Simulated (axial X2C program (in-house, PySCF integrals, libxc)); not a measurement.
Worked dissociation energy of BhH: BHandHLYP, without spin–orbit coupling

Calculated with an axial X2C code built on PySCF integrals. Spin-free means the one-electron spin-free X2C Hamiltonian. Basis: Bh dyall-v3z [14s16p12d9f2g], H dyall-v3z [6s2p1d] (cores contracted in-house); Gaussian nuclei, density fitting, unrestricted open shells. Masses: Bh 270 u (mass number), H 1.008 u.

Molecular state: M_S = 2, Λ = 0 (beyond evenly filled blocks: π+α, π-α, δ+α, δ-α).

* E(Bh) (2M_S = 5, M_L = 0): -41563.266808 hartree
* E(H) (2M_S = 1, M_L = 0): -0.498786 hartree
* E(BhH) at Re: -41563.842997 hartree
* ωe: 2136.6 cm⁻¹
* ωexe: 39.9 cm⁻¹

**Question.** Work out De and D0.

**Answer.** De = -41563.266808 + (-0.498786) − (-41563.842997) = 0.07740 hartree = 2.106 eV. The zero-point energy is ωe/2 − ωexe/4 = 1058 cm⁻¹ = 0.131 eV, so D0 = 1.975 eV.

One determinant describes the state; a PBE0 search over occupations chose it and may have missed a lower one. Dissociation energies refer to the lowest single-determinant-based atoms at the same level and basis. The determinant is spin-polarised beyond a pure state at some levels (its spin-free form has ⟨S²⟩ too high), which makes Re and μ there less reliable.

Each atomic determinant is the lowest at this level and need not be a pure term. Totals compare only within one Hamiltonian and basis.

Cost: the calculation behind this (2 atoms in its input) needed 12 s of wall time on one thread (processor not recorded).
